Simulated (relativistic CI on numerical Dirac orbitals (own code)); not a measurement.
One change at a time: Bk7+

Base calculation: Dirac-Coulomb-Breit CI, KLI orbitals optimised for each configuration, model QED (radiative potential, 1s self-energy scaled to tabulated hydrogen-like ionisation energies), unscaled Slater integrals.

CI space (outside the closed core [Xe] 4f14 5d10 6p6): 5f⁴6s², 5f³6s²6d, 5f³6s²7s, 5f³6s²5g, 5f⁵6s, 5f²6s²7s7p, 5f²6s²6d², 5f6s²6d³, 5f6s²6d²7s, 5f6s²5g6d², 5f²6s²6d7s, 5f6s²6d7s², 5f6s²5g6d7s, 5f²6s²7s², 5f6s²5g7s². Double excitations out of closed p, d and f shells are left out; levels of such configurations are missing from the list, as are those of other unlisted configurations, and high levels can miss mixing partners.

Variants: (1) only the first 3 configurations. Shifts of the energy above 5f⁴6s² ⁵I4, in cm⁻¹, for the lowest level and the first level of each name with at least 55 % of one term (blank where a level changes its place among those of its configuration and J or its character, or is not in the variant):

| Level | Base | Δ(1) |
| --- | --- | --- |
| 5f⁴6s² ⁵I4 | 0.0 | 0.0 |
| 5f⁴6s² ⁵I5 | 8093.5 | -39.3 |
| 5f⁴6s² ⁵I6 | 14776.1 | -54.4 |
| 5f⁴6s² ⁵I7 | 19875.8 | -58.4 |
| 5f⁴6s² ⁵F1 | 20538.8 | +76.8 |
| 5f⁴6s² ⁵F3 | 24247.6 | +110.9 |
| 5f⁴6s² ⁵G2 | 25834.7 | +108.0 |
| 5f⁴6s² ⁵S2 | 26910.0 | +117.3 |
| 5f⁴6s² ³K6 | 29075.9 | -15.7 |
| 5f⁴6s² ⁵F4 | 32478.1 | +89.4 |
| 5f⁴6s² ⁵G4 | 37457.4 | +104.7 |
| 5f⁴6s² ³P1 | 41057.1 | +167.2 |
| 5f⁴6s² ³I5 | 43195.7 | +62.4 |
| 5f⁴6s² ³L8 | 43645.7 | -95.2 |
| 5f⁴6s² ³M9 | 44230.2 | -154.9 |
| 5f⁴6s² ³P0 | 45178.0 | +199.4 |
| 5f⁴6s² ⁵D1 | 46024.7 | +249.3 |
| 5f⁴6s² ⁵D2 | 50830.6 | +195.5 |
| 5f⁴6s² ³I7 | 51096.8 | +5.0 |
| 5f⁴6s² ³M10 | 53194.8 | -184.5 |
| 5f⁴6s² ³F3 | 56314.3 | +179.9 |
| 5f⁴6s² ³L9 | 57022.7 | -139.0 |

At this charge configurations can still be misplaced by up to about 7 % of their energy. Terms inside the open d or f shell come out 10 to 20 % too wide with unscaled integrals. Levels and lines within the n = 5 or 6 shells can be off by up to 10 % or somewhat more, and those that change n by about 2 %, since core polarisation is missing.

LS names give the leading component of a level, which can be under half, so a name can repeat, a term be missing and a line seem to break the LS rules.

Of two timed runs behind this, the shorter needed 0.94 s of wall time and the longer 5.7 s, on one thread of Arm Neoverse V1. The hosts were shared with other jobs, which can slow a run.
